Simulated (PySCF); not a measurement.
Ranking problems on computed properties.

All species are isolated and taken at one optimised geometry, non-relativistic unless stated. Electronic properties by PySCF.

Dipoles, sizes and rotational constants follow the conformer. The torsions of the flexible species, by atom-mapped SMILES:
- `[H]/[C:1]=[C:2]([CH3:3])/[C:4]([C:5]#[CH:6])=[CH:7]/[C:8]#[CH:9]`: C1–C2–C4–C5 180°
- `[CH2:1][C@@H:2]([CH:3]=[CH2:4])[C:5](=[CH2:6])[CH2:7][NH2:8]`: C1–C2–C3–C4 -18°, C1–C2–C5–C6 -84°, C2–C5–C7–N8 -53°, H–N8–C7–C5 178°, H–N8–C7–C5 -63°
- `[CH3:1][CH:2][CH2:3][CH2:4][OH:5]`: C1–C2–C3–C4 -101°, C2–C3–C4–O5 66°, H–O5–C4–C3 -54°
- `[CH2:1][C@@H:2]([F:3])/[C:4]([C:5]#[N:6])=[CH:7]/[CH2:8][F:9]`: C1–C2–C4–C5 79°, C4–C7–C8–F9 -157°

The conformers of `[CH2]/C=C/N1CCCC1` [doublet state] and `C[C](C)C1=NCCC1` [doublet state] aren't listed.

Problem. Rank by isotropic g value, lowest first (unrestricted B3LYP/pcH-1, mean-field spin–orbit at GFN2-xTB geometries).
A. `C#CC1=CC=C/C1=[C]\C` [radical]
B. `[H]/[C]=C(C)/C(C#C)=C/C#C` [radical]
C. `[CH2]/C=C/N1CCCC1` [radical]
D. `C[C](C)C1=NCCC1` [radical]
E. `[CH2][C@@H](C=C)C(=C)CN` [radical]

Solution. A (2.00214), B (2.00230), E (2.00254), C (2.00277), D (2.00334).

Problem. By how much do the two ends of that ranking differ?

Solution. By 0.00120, between `C[C](C)C1=NCCC1` [doublet state] and `C#CC1=CC=C/C1=[C]\C` [doublet state].

Problem. Rank by smallest rotational constant, highest first (GFN2-xTB).
A. `[H]/[C]=C(C)/C(C#C)=C/C#C` [radical]
B. `[CH2][C@@H](F)/C(C#N)=C/CF` [radical]
C. `C[CH]CCO` [radical]
D. `C1=CC=C(/C1=[C]/C)C#C` [radical]
E. `[C@H](C=C)(C(=C)CN)[CH2]` [radical]

Solution. C (2.604 GHz), E (1.145 GHz), D (0.917 GHz), A (0.848 GHz), B (0.794 GHz).

Problem. By how much do the two ends of that ranking differ?

Solution. By 1.810 GHz, between `C[CH]CCO` [doublet state] and `[CH2][C@@H](F)/C(C#N)=C/CF` [doublet state].

Timing: 7 timed runs behind this (inputs of 14 to 20 atoms) took 30 s to 1.9 min of wall time each (median 84 s), on one thread of Arm Neoverse V1 or Arm Neoverse V2. The hosts were shared with other jobs.
